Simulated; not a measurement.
Basis sets compared for Al(NCS)3 (AlC₃S₃N₃). Charge 0, multiplicity 1. Geometry B3LYP-D4/def2-SVP. The program on 2 threads of AMD EPYC 7R13 on a shared host and a share (18 GiB) of an NVIDIA H100 80GB HBM3; times are rough, and most runs start from earlier orbitals.

```xyz
10

Al   -0.001    0.006    0.001
N    -0.006   -0.262   -1.741
C    -0.018   -0.448   -2.929
S    -0.031   -0.692   -4.485
N     1.527    0.173    0.863
C     2.577    0.283    1.438
S     3.952    0.428    2.193
N    -1.525    0.102    0.881
C    -2.559    0.164    1.491
S    -3.916    0.246    2.288
```

HSE06 is defined as in plane-wave codes, on full-range PBE exchange.

Binding counts from free atoms (Al doublet, N quartet, C triplet, S triplet) in the same basis, without a counterpoise term.

| level | functions | energy (Eh) | HOMO (eV) | LUMO (eV) | binding per atom (eV) | wall time |
| --- | --- | --- | --- | --- | --- | --- |
| HF/6-31G | 106 | -1711.3012 | -10.25 | 0.31 | 2.30 | 2.3 s |
| HF/def2-TZVP | 334 | -1711.7743 | -10.18 | 0.62 | 3.02 | 2.4 s |
| PBE-D4/def2-SVP | 156 | -1714.1371 | -6.40 | -2.97 | 5.28 | 2.9 s |
| PBE-D4/def2-TZVP | 334 | -1714.9496 | -6.53 | -3.09 | 5.23 | 2.7 s |
| PBE0-D4/def2-SVP | 156 | -1714.2346 | -7.57 | -2.31 | 5.00 | 4.5 s |
| PBE0-D4/def2-TZVP (with forces) | 334 | -1715.0433 | -7.65 | -2.38 | 4.97 | 4.2 s |
| HSE06-D4/def2-TZVP | 334 | -1715.0027 | -7.27 | -2.74 | 4.98 | 3.8 s |

Problem. Estimate the rows for PBE-D4/def2-TZVPD, PBE0-D4/def2-TZVPD, HSE06-D4/def2-TZVPD.

Solution. 
| level | functions | energy (Eh) | HOMO (eV) | LUMO (eV) | binding per atom (eV) | wall time |
| --- | --- | --- | --- | --- | --- | --- |
| PBE-D4/def2-TZVPD | 403 | -1714.9518 | -6.57 | -3.13 | 5.23 | 2.3 s |
| PBE0-D4/def2-TZVPD | 403 | -1715.0451 | -7.68 | -2.42 | 4.97 | 2.1 s |
| HSE06-D4/def2-TZVPD | 403 | -1715.0044 | -7.29 | -2.78 | 4.98 | 2.6 s |
